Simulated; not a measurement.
Question: These are the eigenvalues of the occupied orbitals of an atom or ion with whole-number occupations (eV). All-electron calculation, non-relativistic Kohn-Sham, LDA (Slater exchange, Perdew-Wang correlation), spin-polarised, spherical densities, point nucleus. Program: a radial shooting solver on a logarithmic mesh with Libxc functionals.

| orbital | eigenvalue |
|---|---|
| 1s | -126965.8 |
| 2s | -22547.21 |
| 2p | -21903.75 |
| 3s | -5906.665 |
| 3p | -5582.658 |
| 3d | -4975.167 |
| 4s | -1589.905 |
| 4p | -1434.138 |
| 4d | -1141.456 |
| 4f | -730.6945 |
| 5s | -367.3832 |
| 5p | -302.6484 |
| 5d | -186.8312 |
| 6s | -69.2618 |
| 6p | -51.1437 |
| 5f | -47.3823 |

Which element is it, and in what charge state? The configuration may be excited. Open shells, if any, are filled with parallel spins first.

Answer: Z = 103, lawrencium, charge +3: Lr3+ in [Rn] 5f14. The list shows which subshells hold electrons but not how many an open one holds; the 1s level, -4665.9 hartree, gives Z - s = 96.6 by -(Z - s)^2/2, which with screening narrows Z to a few neighbours, and the depths of the outer levels then fix element, charge and occupations together.

Cost: the calculation behind this needed 0.34 s (wall time) on one thread (processor not recorded).
